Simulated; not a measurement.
Consider the substitution at a C–In bond: `C[NH][InH][CH3]` + `[Li][OH]` → `[Li][O]C` + `C[NH][InH2]`.

Computed with an electronic-structure code on PBE0-D4/def2-TZVP structures; ΔE is electronic, products minus reactants. CCSD(T)/CBS is the MP2 limit (def2-TZVPP, def2-QZVPP) plus CCSD(T) − MP2 in def2-TZVPP, frozen cores. DFT in def2-TZVPP. def2 core potentials past Kr. For In, Li outer-core shells are correlated without core-valence functions, which leaves a few kJ/mol of doubt a bond. Each species was taken in one conformer, which may not be the lowest.

```csv
level,ΔE (kcal/mol)
BHLYP,15.5
HF/def2-TZVPP,13.4
```

**Question.** What does CCSD(T)/CBS give? (An estimate is asked.)

**Answer.** The program gave: +20.3 kcal/mol. The listed levels differ from it by -4.8, -6.9 kcal/mol.

Largest T1 diagnostic among the species: 0.016.

At CCSD(T), def2-SVP lies −9.8 kcal/mol from the extrapolated value and def2-TZVPP −1.7 kcal/mol. In def2-TZVPP, CCSD(T) changes the Hartree–Fock value by +5.2 kcal/mol (the triples alone add +0.4 kcal/mol) and MP2 changes it by +7.9 kcal/mol.

CCSD(T)/CBS has its own doubt, a few kJ/mol and more with outer-core shells, so smaller differences from it don't rank the levels.

Wall times of runs on species here (3 to 12 atoms): PBE0-D4/def2-TZVPP single point (4 runs), 0.51 to 3.4 s each; CCSD(T)/def2-TZVPP single point (4 runs), 0.75 s to 4.9 min each. They ran on 2 to 4 threads of AMD EPYC 7R13 or Intel Xeon Platinum 8375C (where recorded). Some hosts were shared, so the times are rough. The program was a development build.
